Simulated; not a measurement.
H3O3Si, charge +1, singlet, at a GFN2-xTB geometry (a state made from the parent by changing its charge); MP2/pcseg-1 run with an electronic-structure code.

Input for the program:
Input:
```yaml
crystal:
  periodic: [false, false, false]
  atoms:
    - {symbol: O, position_ang: [-1.12960250, -0.84357260, -0.60285444]}
    - {symbol: Si, position_ang: [0.01662464, 0.01491771, 0.00929402]}
    - {symbol: O, position_ang: [-0.20937217, 1.55431557, 0.17648627]}
    - {symbol: O, position_ang: [1.25731395, -0.85448987, 0.36884230]}
    - {symbol: H, position_ang: [-2.00721277, -0.61189348, -0.92176481]}
    - {symbol: H, position_ang: [0.29419884, 2.30139654, 0.50774774]}
    - {symbol: H, position_ang: [2.13355472, -0.74837579, 0.74410777]}
basis:
  gaussian:
    orbitals: pcseg-1.json
total_charge: 1
magnetization: {spin_polarized: false}
correlation: {method: mp2}
```
The basis file holds pcseg-1 in the JSON format of the Basis Set Exchange.

It wrote (shortened):

```
Functional definition: HF
708 factors; integrals over basis functions are off by at most 9.9e-4 eV
mean field evaluation 1: about -14006.1483 eV, gradient 7.2e1 eV
mean field evaluation 2: about -14006.2322 eV, gradient 7.2e1 eV
mean field evaluation 4: about -14014.7996 eV, gradient 2.5e0 eV
mean field evaluation 8: about -14014.8476 eV, gradient 1.7e-1 eV
mean field -14014.84775072 eV, -515.0361552341 hartree, gradient 1.8e-6 eV, S^2 0.000000; 0 other end points of the search recorded, 0 dependent functions left out
8 core orbitals not correlated
reference -14014.84775072 eV, -515.0361552341 hartree; 12, 12 occupied and 55, 55 virtual orbitals, 708 factors
second order -17.32453623 eV of doubles, -0.00000000 eV of singles
Total energy: -14032.17228695 eV, -515.6728201975 hartree
```
